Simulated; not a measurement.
Total energies of `CCCCCCCCCCCC` from the program at PBE0-D4/def2-SVP, gas phase (1 Eh = 27.2114 eV = 2625.5 kJ/mol). The reference geometry is relaxed at PBE-D4/def2-SVP.

```xyz
38

C     0.288   -1.791    4.762
C    -0.943   -2.529    4.231
C    -2.071   -1.610    3.734
C    -1.694   -0.649    2.595
C    -1.214   -1.342    1.314
C    -0.999   -0.403    0.119
C     0.132    0.617    0.302
C     0.349    1.554   -0.894
C     0.842    0.869   -2.174
C     1.117    1.843   -3.323
C     1.609    1.168   -4.607
C     1.887    2.149   -5.746
H     1.037   -2.497    5.174
H     0.795   -1.203    3.969
H     0.016   -1.083    5.573
H    -1.353   -3.182    5.032
H    -0.637   -3.222    3.416
H    -2.451   -1.012    4.592
H    -2.925   -2.241    3.403
H    -0.920    0.064    2.953
H    -2.581   -0.023    2.352
H    -0.267   -1.891    1.514
H    -1.957   -2.121    1.032
H    -1.947    0.141   -0.097
H    -0.796   -1.020   -0.783
H     1.080    0.073    0.520
H    -0.073    1.235    1.203
H     1.083    2.340   -0.607
H    -0.599    2.097   -1.111
H     0.099    0.113   -2.513
H     1.770    0.296   -1.947
H     1.867    2.599   -2.994
H     0.191    2.423   -3.543
H     0.855    0.417   -4.934
H     2.530    0.585   -4.381
H     2.241    1.630   -6.660
H     2.664    2.889   -5.460
H     0.975    2.721   -6.018
```

```tsv
state	geometry	energy (Eh)
charge 0 singlet	reference	-472.06014
charge 1 doublet	reference	-471.69807
charge -1 doublet	reference	-471.95844
free C atom (triplet)	–	-37.76066
free H atom (doublet)	–	-0.50029
```

(1) Work out the vertical ionisation energy to the doublet.

(2) Work out the vertical electron affinity, to the doublet.

(3) Give the fundamental gap IE − EA, the Mulliken electronegativity (IE + EA)/2 and the hardness (IE − EA)/2.

(4) What is the binding energy per atom against free atoms?

(1) E(charge 1 doublet) − E(charge 0 singlet) = -471.69807 − (-472.06014) = 0.36207 Eh = 9.85 eV. For comparison, −ε of the highest occupied level is 8.34 eV at this level, 1.51 eV less.

(2) E(charge 0 singlet) − E(charge -1 doublet) = -472.06014 − (-471.95844) = -0.10170 Eh = -2.77 eV; negative, so the extra electron isn't bound. The basis lacks diffuse functions, which makes affinities too small.

(3) From the values in Eh: IE − EA = 0.36207 − (-0.10170) = 0.46377 Eh = 12.62 eV; (IE + EA)/2 = 3.54 eV; (IE − EA)/2 = 6.31 eV. The HOMO–LUMO gap of the same run is 10.01 eV, 2.61 eV smaller than the fundamental gap.

(4) Atoms: 12 × (-37.76066) + 26 × (-0.50029) = -466.13546 Eh. Binding: -466.13546 − (-472.06014) = 5.92468 Eh = 161.22 eV, or 4.24 eV for each of 38 atoms (no zero-point energy, no counterpoise term).

At PBE0-D4/def2-SVP the highest occupied level of the charge -1 doublet lies above zero (up to 3.86 eV). By energy differences it is unbound by 2.77 eV (vertical, against the charge 0 singlet, at PBE0-D4/def2-SVP) and held by the finite basis.

Cost: 3 timed runs behind this (PBE0-D4/def2-SVP single point; inputs of 38 atoms) needed 12 s to 2.5 min of wall time each, on 4 threads of Arm Neoverse V1. Launch command: `dft run in.yaml --threads 4 --pin off --events-out ev --progress --plain --max-ram 6963MiB`. The hosts were shared, so the times are rough. The program was a development build.
